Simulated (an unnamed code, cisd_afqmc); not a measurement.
Species: C2H4Si, charge 0, singlet. C2H4Si (SMILES C(#C)[SiH3]).
B3LYP-D3(BJ)/def2-TZVP minimum from the unnamed code:
```xyz
7

Si    -0.9406    -0.0969    -0.4761
C      0.6810     0.0702     0.3447
C      1.7520     0.1806     0.8869
H     -1.0532     0.9143    -1.5489
H     -1.0582    -1.4514    -1.0572
H     -2.0161     0.1117     0.5168
H      2.6972     0.2780     1.3653
```

Property: enthalpy of formation at 298 K (by atomisation, with harmonic B3LYP-D3(BJ) thermal terms and the atoms' measured values of the G2/97 table; no spin-orbit terms), in kcal/mol. UHF or UKS for unpaired electrons; spin-orbit terms are left out. Cores are frozen in correlated methods. Rows without X2C or -DK are non-relativistic. The Monte Carlo rows (phaseless AFQMC, CISD trial, step 0.005/hartree) carry one-sigma bars that omit the constraint's bias. Outlying blocks are dropped, and bars are widened where a walk drifts. Over all cases where full CI ran beside it in this data, AFQMC minus full CI had a median of +0.1 mEh and passed +0.4 mEh in a tenth of the cases. CBS(X,Y): correlation extrapolated as X^-3, Hartree-Fock from the larger set (Q,5: extrapolated as (X+1)exp(-9√X)). A bracket is a step between two methods taken in the basis named. The functionals are non-relativistic, so their misses hold any scalar relativity. '+ core + X2C': CCSD(T) terms for core correlation (cc-pwCVTZ, 1s frozen past Ne) and scalar relativity (cc-pVTZ-DK). Where a partner has so few electrons that a lower coupled-cluster level is exact, that level stands in.

```csv
level,program,enthalpy of formation at 298 K (kcal/mol),difference against the last row
PBE/def2-TZVPD,unnamed code,51.8,-3.0
PBE0/def2-TZVPD,unnamed code,60.9,6.1
"CCSD/CBS(cc-pV(T+d)Z,cc-pV(Q+d)Z)",unnamed code,65.9,11.1
CCSD(T)/cc-pV(T+d)Z,unnamed code,72.3,17.5
AFQMC/CISD/cc-pV(D+d)Z,cisd_afqmc,105.6 ± 0.3,50.8
"CCSD(T)/CBS(cc-pV(Q+d)Z,cc-pV(5+d)Z) + [CCSDT(Q) - CCSD(T)]/cc-pV(D+d)Z + core + X2C",unnamed code,54.8,0.0
```
